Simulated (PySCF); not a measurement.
Can point charges reproduce the dipole moment of `CC(C)C1=NN(C)C[C@H]1C`?

Coordinates (GFN2-xTB, Å) and charges (e) from the PBE0/pcSseg-1 density (PySCF):

```csv
atom,x,y,z,Mulliken,IAO,Hirshfeld,ESP-fitted
C1,2.538,0.274,-0.726,-0.1927,-0.4118,-0.1202,-0.4160
C2,1.689,-0.247,0.436,-0.2952,-0.1056,-0.0202,+0.1882
C3,2.056,0.486,1.729,-0.1880,-0.4109,-0.1207,-0.4104
C4,0.234,-0.061,0.144,+0.1073,+0.0855,+0.0534,+0.3496
N5,-0.296,1.077,-0.071,-0.2087,-0.2037,-0.1103,-0.4166
N6,-1.610,0.952,-0.386,-0.4693,-0.1206,-0.0426,-0.0685
C7,-2.456,2.056,-0.025,-0.0514,-0.3045,-0.0754,-0.3519
C8,-2.072,-0.405,-0.078,+0.1152,-0.1770,-0.0296,-0.0252
C9,-0.765,-1.205,0.028,-0.4006,-0.1364,-0.0288,+0.0806
C10,-0.493,-2.050,-1.217,-0.1983,-0.4170,-0.1185,-0.4464
H11,2.325,1.327,-0.887,+0.1220,+0.1493,+0.0378,+0.1062
H12,3.596,0.154,-0.504,+0.1021,+0.1328,+0.0376,+0.1128
H13,2.311,-0.269,-1.641,+0.1084,+0.1369,+0.0362,+0.0933
H14,1.881,-1.317,0.569,+0.1060,+0.1261,+0.0371,+0.0101
H15,3.116,0.367,1.944,+0.1027,+0.1329,+0.0377,+0.1136
H16,1.831,1.544,1.624,+0.1202,+0.1480,+0.0372,+0.1173
H17,1.486,0.093,2.568,+0.1053,+0.1369,+0.0350,+0.0719
H18,-3.370,2.012,-0.618,+0.1081,+0.1446,+0.0442,+0.1272
H19,-1.923,2.976,-0.251,+0.1240,+0.1650,+0.0483,+0.1571
H20,-2.724,2.050,1.042,+0.0827,+0.1108,+0.0277,+0.1319
H21,-2.632,-0.411,0.868,+0.1034,+0.1172,+0.0306,+0.0376
H22,-2.726,-0.760,-0.876,+0.1146,+0.1412,+0.0413,+0.0770
H23,-0.739,-1.848,0.914,+0.1218,+0.1378,+0.0401,+0.0138
H24,-1.244,-2.832,-1.315,+0.1182,+0.1393,+0.0406,+0.1189
H25,-0.521,-1.423,-2.106,+0.1215,+0.1443,+0.0409,+0.1175
H26,0.486,-2.519,-1.152,+0.1206,+0.1387,+0.0404,+0.1104
```

Q: Compute μ = Σ q r for each scheme (1 e·Å = 4.803 D) and compare with the dipole of the full density.

A: The full density gives (-0.90, -1.58, 0.48) D, 1.89 D in size; dipole vectors point from the negative to the positive end.

```csv
scheme,μx,μy,μz,size (D),share of the full size (%),angle to the full dipole (°)
Mulliken,-0.46,-0.87,0.22,1.01,53,2
IAO,-0.89,-0.99,0.39,1.38,73,12
Hirshfeld,-0.60,-0.70,0.06,0.92,49,15
ESP-fitted,-0.93,-1.58,0.48,1.89,100,1
```

Q: Which set comes closest?

A: Length of the difference vector: ESP-fitted 0.02 D, IAO 0.61 D, Mulliken 0.88 D, Hirshfeld 1.02 D. Closest: ESP-fitted. ESP charges are fitted to the potential around the molecule, whose slowest-falling term is the dipole's. 

Q: What is left for the Hirshfeld atoms' own dipoles?

A: The Hirshfeld atoms' densities add up to the full density, so μ = Σ q r + Σ (atomic dipoles). The atomic dipoles sum to (-0.90, -1.58, 0.48) − (-0.60, -0.70, 0.06) = (-0.30, -0.88, 0.42) D, 1.02 D in size.

Q: With the origin at the mean of the coordinates, (-0.001, 0.001, 0.001) Å, which are the largest single terms, by size, of the ESP-fitted dipole along the direction of the full one?

A: C10 -3.54, C1 +3.26, C3 +1.88, N5 +1.56, H24 +1.51 D; all 26 atoms together +1.89 D. The single terms depend on the origin, their sum doesn't.

Q: Give the size of the full dipole in other units.

A: 1.89 D = 0.742 au = 0.393 e·Å = 6.29 × 10⁻³⁰ C·m.

One conformer (not necessarily the lowest) at the GFN2-xTB geometry, without solvent, vibrations or thermal averaging.

These values come from a run that also computed NMR shieldings. Time: 66 s. Hardware: Arm Neoverse V1, one thread (shared host).
